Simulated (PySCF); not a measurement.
Choosing a molecule for a target property.

All species are isolated and taken at one optimised geometry, non-relativistic unless stated. Electronic properties by PySCF.

Dipoles, sizes and rotational constants follow the conformer. The torsions of the flexible species, by atom-mapped SMILES:
- `[CH3:1][CH2:2][O:3][CH2:4]/[CH:5]=[C:6](/[Cl:7])[SiH2:8][SiH3:9]`: C1–C2–O3–C4 178°, C2–O3–C4–C5 170°, O3–C4–C5–C6 -24°, C5–C6–Si8–Si9 84°
- `[CH:1]#[C:2][C@@H:3]([CH2:4][F:5])[Si:6]([F:7])([PH2:8])[PH2:9]`: C2–C3–C4–F5 67°, C2–C3–Si6–F7 179°, H–P8–Si6–C3 61°, H–P8–Si6–C3 -32°, H–P9–Si6–C3 -72°, H–P9–Si6–C3 -165°
- `[O:1]=[CH:2][C@@:3]1([SiH3:4])[CH2:5][C@H:6]1[S:7](=[O:8])(=[O:9])[OH:10]`: O1–C2–C3–Si4 64°, C5–C6–S7–O8 29°, H–O10–S7–C6 -73°
- `[SiH3:1][O:2][SiH2:3][NH:4][c:5]1[cH:6][cH:7][cH:8][cH:9][cH:10]1`: Si1–O2–Si3–N4 180°, O2–Si3–N4–C5 180°, Si3–N4–C5–C6 180°
- `[SiH3:1][CH2:2][C@@H:3]1[CH2:4][C@:5]1([Cl:6])[CH2:7][O:8][SiH3:9]`: Si1–C2–C3–C4 -82°, C4–C5–C7–O8 -137°, C5–C7–O8–Si9 -50°
- `[CH3:1][C:2]#[C:3][Si@@H:4]([F:5])[C@@H:6]([CH3:7])[C:8]#[N:9]`: C3–Si4–C6–C7 -55°

(1) Wanted: HOMO energy between -7.3 eV and -6.5 eV (PBE0/pcSseg-1) and smallest rotational constant below 0.68 GHz (GFN2-xTB), at GFN2-xTB geometries. Which candidate meets both?
A. `[SiH3]O[SiH2]Nc1ccccc1`
B. `CCOC/C=C(/Cl)[SiH2][SiH3]`
C. `O=C[C@@]1([SiH3])C[C@H]1S(=O)(=O)O`
D. `C#C[C@@H](CF)[Si](F)(P)P`

(2) Wanted: HOMO–LUMO gap above 7.3 eV (PBE0/pcSseg-1) and dipole moment below 2.5 D (PBE0/pcSseg-1), at GFN2-xTB geometries. Which candidate meets both?
A. `CC#C[Si@@H](F)[C@@H](C)C#N`
B. `[SiH3]C[C@@H]1C[C@]1(Cl)CO[SiH3]`
C. `CCOC/C=C(/Cl)[SiH2][SiH3]`
D. `C#C[C@@H](CF)[Si](F)(P)P`
E. `[SiH3]O[SiH2]Nc1ccccc1`
F. `O=C[C@@]1([SiH3])C[C@H]1S(=O)(=O)O`

Results:

(1) B. Computed values:
| species | HOMO energy | smallest rotational constant |
| --- | --- | --- |
| O=C[C@@]1([SiH3])C[C@H]1S(=O)(=O)O | -8.17 eV | 0.710 GHz |
| C#C[C@@H](CF)[Si](F)(P)P | -7.55 eV | 0.652 GHz |
| CCOC/C=C(/Cl)[SiH2][SiH3] | -7.10 eV | 0.489 GHz |
| [SiH3]O[SiH2]Nc1ccccc1 | -6.00 eV | 0.335 GHz |

(2) B. Computed values:
| species | HOMO–LUMO gap | dipole moment |
| --- | --- | --- |
| [SiH3]O[SiH2]Nc1ccccc1 | 5.92 eV | 1.26 D |
| CCOC/C=C(/Cl)[SiH2][SiH3] | 6.49 eV | 4.12 D |
| O=C[C@@]1([SiH3])C[C@H]1S(=O)(=O)O | 6.67 eV | 5.46 D |
| C#C[C@@H](CF)[Si](F)(P)P | 7.09 eV | 2.04 D |
| CC#C[Si@@H](F)[C@@H](C)C#N | 7.55 eV | 3.05 D |
| [SiH3]C[C@@H]1C[C@]1(Cl)CO[SiH3] | 8.11 eV | 1.43 D |

Run times: 6 timed runs behind this (PBE0/pcSseg-1 NMR shielding; inputs of 17 to 22 atoms) took 69 s to 2.3 min of wall time each (median 80 s), on one thread of Arm Neoverse N1 or Arm Neoverse V1. The hosts were shared with other jobs.
